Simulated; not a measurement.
Reactions of FH$_{7}$OSi$_{3}$, SMILES `F[SiH]([SiH3])O[SiH3]`.

Program: an electronic-structure code. Geometries: PBE0-D4/def2-TZVP. ΔE: electronic, gas phase. CBS: MP2 limit from def2 TZ/QZ plus the TZ coupled-cluster correction, frozen cores. This one scheme is used for every species, atoms too. No spin–orbit coupling; open shells (•) take unrestricted orbitals. Spin–orbit coupling would lower the free atoms: a little for F. Elements past krypton have def2 core potentials. For Sn outer-core shells are correlated without core-valence functions, so the limit isn't a true one: a few kJ/mol of doubt a bond, and 10 to 20 or more in all where bonds break to atoms. Each species was taken in one conformer, which may not be the lowest.

Problem. Order these by ΔE at CCSD(T)/CBS, lowest first. (Best estimate.)
A. `F[SiH]([SiH3])O[SiH3]` + H₂ → `F[SiH2]O[SiH3]` + SiH₄
B. `F[SiH]([SiH3])O[SiH3]` + `[OH][SnH2][Cl]` → `[SiH3][O][SnH2][Cl]` + `F[SiH2]O[SiH3]`
C. `F[SiH]([SiH3])O[SiH3]` + H₂O → `O[SiH]([SiH3])O[SiH3]` + H–F
D. `F[SiH]([SiH3])O[SiH3]` → F• + `[SiH3]O[SiH][SiH3]`•
E. `F[SiH]([SiH3])O[SiH3]` + H₂ → `[SiH3]O[SiH2][SiH3]` + H–F
F. `F[SiH]([SiH3])O[SiH3]` + `FC[SiH2]F` → `F[SiH2]C(F)[SiH3]` + `O[SiH](F)[SiH3]`
G. `F[SiH]([SiH3])O[SiH3]` + `C=C[SiH](O)O` → `C=C[SiH](F)O[SiH3]` + `O[SiH](O)[SiH3]`
H. `F[SiH]([SiH3])O[SiH3]` + NH₃ → `N[SiH]([SiH3])O[SiH3]` + H–F

Solution. B (-27.6 kcal/mol), A (-7.5 kcal/mol), G (-0.4 kcal/mol), C (+10.6 kcal/mol), H (+19.9 kcal/mol), F (+27.5 kcal/mol), E (+30.8 kcal/mol), D (+158.2 kcal/mol).

Largest T1 diagnostic: 0.015, for `[SiH3]O[SiH][SiH3]`•.

Wall-clock times of runs on species here (2 to 14 atoms): PBE0-D4/def2-TZVP relaxation (19 runs), 0.15 s to 7.6 min each on 2 to 4 threads, plus one NVIDIA H100 GPU for 4 of the runs; PBE0-D4/def2-TZVP vibrational analysis (17 runs), 0.15 s to 5 min each on 2 to 4 threads, plus one NVIDIA H100 GPU for 3 of the runs. They ran on various AMD EPYC, Arm Neoverse and Intel Xeon processors (where recorded). Some hosts and some GPUs were shared, and the program was a development build.
